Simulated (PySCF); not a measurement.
Members of one series of related molecules.

All values: PBE0/pcSseg-1 (PySCF) at GFN2-xTB geometries, gas phase, one conformer each.

**Question.** Rank by dipole moment, highest first.
A. `[CH3:1][C:2]1([CH3:3])[CH2:4][NH:5][SiH2:6][S:7][SiH2:8]1` with C1–C2–C4–N5 -67°, C2–C4–N5–Si6 -83°, C4–N5–Si6–S7 25°, N5–Si6–S7–Si8 32°
B. `[CH3:1][C:2]([CH3:3])([CH2:4][NH2:5])[SiH2:6][SH:7]` with C1–C2–C4–N5 -173°, C2–C4–N5–H -62° and 178°, C1–C2–Si6–S7 165°, C2–Si6–S7–H -173°
C. `[CH3:1][C:2]([CH3:3])([CH3:4])[SiH2:5][S:6][SiH3:7]` with C2–Si5–S6–Si7 180°
D. `[CH3:1][C:2]([CH3:3])([SiH2:4][NH2:5])[SiH2:6][S:7][SiH3:8]` with C1–C2–Si4–N5 59°, C2–Si4–N5–H 171° and -53°, C1–C2–Si6–S7 177°, C2–Si6–S7–Si8 -88°
E. `[CH3:1][C:2]([CH3:3])([CH2:4][NH2:5])[CH2:6][S:7][SiH3:8]` with C1–C2–C4–N5 -57°, C2–C4–N5–H 172° and -70°, C1–C2–C6–S7 180°, C2–C6–S7–Si8 -178°

**Answer.** A (3.06 D), D (2.38 D), B (2.11 D), C (1.26 D), E (0.42 D).

**Question.** Rank by HOMO energy, lowest first.
A. `CC(C)([SiH2]N)[SiH2]S[SiH3]`
B. `NCC(C)(CS[SiH3])C`
C. `CC(C)(C)[SiH2]S[SiH3]`
D. `CC1(C)CN[SiH2]S[SiH2]1`

**Answer.** C (-7.19 eV), A (-7.04 eV), D (-6.82 eV), B (-6.56 eV).

**Question.** Rank by HOMO–LUMO gap, lowest first.
A. `CC(C)(C)[SiH2]S[SiH3]`
B. `S([SiH3])[Si@H]1C(C)(CN1)C`
C. `CC(CN)([SiH2]O[SiH3])C`
D. `CC1(C)CN[SiH2]S[SiH2]1`

**Answer.** B (6.55 eV), C (6.91 eV), D (7.06 eV), A (7.22 eV).

All values together:

| SMILES | formula | μ (D) | HOMO (eV) | LUMO (eV) | lowest IAO charge (e) | highest IAO charge (e) | lowest Hirshfeld charge (e) | highest Hirshfeld charge (e) |
| --- | --- | --- | --- | --- | --- | --- | --- | --- |
| CC1(C)CN[Si@H]1S[SiH3] | C4H13NSSi2 | 1.98 | -6.74 | -0.19 | -0.684 (N) | +0.907 (Si) | -0.253 (N) | +0.352 (Si) |
| CC(C)(C)[SiH2]S[SiH3] | C4H14SSi2 | 1.26 | -7.19 | 0.03 | -0.445 (S) | +0.669 (Si) | -0.174 (S) | +0.311 (Si) |
| CC(C)(CN)[SiH2]O[SiH3] | C4H15NOSi2 | 1.32 | -6.80 | 0.12 | -0.885 (O) | +0.985 (Si) | -0.300 (O) | +0.393 (Si) |
| CC(C)(CN)CS[SiH3] | C5H15NSSi | 0.42 | -6.56 | 0.27 | -0.578 (N) | +0.549 (Si) | -0.226 (N) | +0.292 (Si) |
| CC(C)([SiH2]N)[SiH2]S[SiH3] | C3H15NSSi3 | 2.38 | -7.04 | 0.03 | -0.842 (N) | +0.880 (Si) | -0.312 (N) | +0.352 (Si) |
| C[C@]([SiH3])(CN)[SiH2]S[SiH3] | C3H15NSSi3 | 2.40 | -7.13 | 0.01 | -0.545 (N) | +0.673 (Si) | -0.181 (N) | +0.307 (Si) |
| CC1(C)CN[SiH2]S[SiH2]1 | C4H13NSSi2 | 3.06 | -6.82 | 0.24 | -0.690 (N) | +0.833 (Si) | -0.240 (N) | +0.353 (Si) |
| CC(C)(CN)[SiH2]S | C4H13NSSi | 2.11 | -6.79 | 0.50 | -0.579 (N) | +0.664 (Si) | -0.228 (N) | +0.310 (Si) |

Conformers: `[CH3:1][C:2]1([CH3:3])[CH2:4][NH:5][Si@H:6]1[S:7][SiH3:8]` with N5–Si6–S7–Si8 -65°, C1–C2–C4–N5 -127°, C2–C4–N5–Si6 11°, C4–N5–Si6–S7 -126°, C1–C2–Si6–N5 123°; `[CH3:1][C:2]([CH3:3])([CH3:4])[SiH2:5][S:6][SiH3:7]` with C2–Si5–S6–Si7 180°; `[CH3:1][C:2]([CH3:3])([CH2:4][NH2:5])[SiH2:6][O:7][SiH3:8]` with C1–C2–C4–N5 174°, C2–C4–N5–H 56° and -64°, C1–C2–Si6–O7 55°, C2–Si6–O7–Si8 30°; `[CH3:1][C:2]([CH3:3])([CH2:4][NH2:5])[CH2:6][S:7][SiH3:8]` with C1–C2–C4–N5 -57°, C2–C4–N5–H 172° and -70°, C1–C2–C6–S7 180°, C2–C6–S7–Si8 -178°; `[CH3:1][C:2]([CH3:3])([SiH2:4][NH2:5])[SiH2:6][S:7][SiH3:8]` with C1–C2–Si4–N5 59°, C2–Si4–N5–H 171° and -53°, C1–C2–Si6–S7 177°, C2–Si6–S7–Si8 -88°; `[CH3:1][C@:2]([SiH3:3])([CH2:4][NH2:5])[SiH2:6][S:7][SiH3:8]` with C1–C2–C4–N5 84°, C2–C4–N5–H 161° and -79°, C1–C2–Si6–S7 173°, C2–Si6–S7–Si8 93°; `[CH3:1][C:2]1([CH3:3])[CH2:4][NH:5][SiH2:6][S:7][SiH2:8]1` with C1–C2–C4–N5 -67°, C2–C4–N5–Si6 -83°, C4–N5–Si6–S7 25°, N5–Si6–S7–Si8 32°; `[CH3:1][C:2]([CH3:3])([CH2:4][NH2:5])[SiH2:6][SH:7]` with C1–C2–C4–N5 -173°, C2–C4–N5–H -62° and 178°, C1–C2–Si6–S7 165°, C2–Si6–S7–H -173°.

Time and hardware: 8 timed runs behind this (PBE0/pcSseg-1 NMR shielding; inputs of 20 to 23 atoms) needed 58 s to 1.9 min of wall time each (median 81 s), on one thread of Arm Neoverse N1. The hosts were shared, so the times are rough.
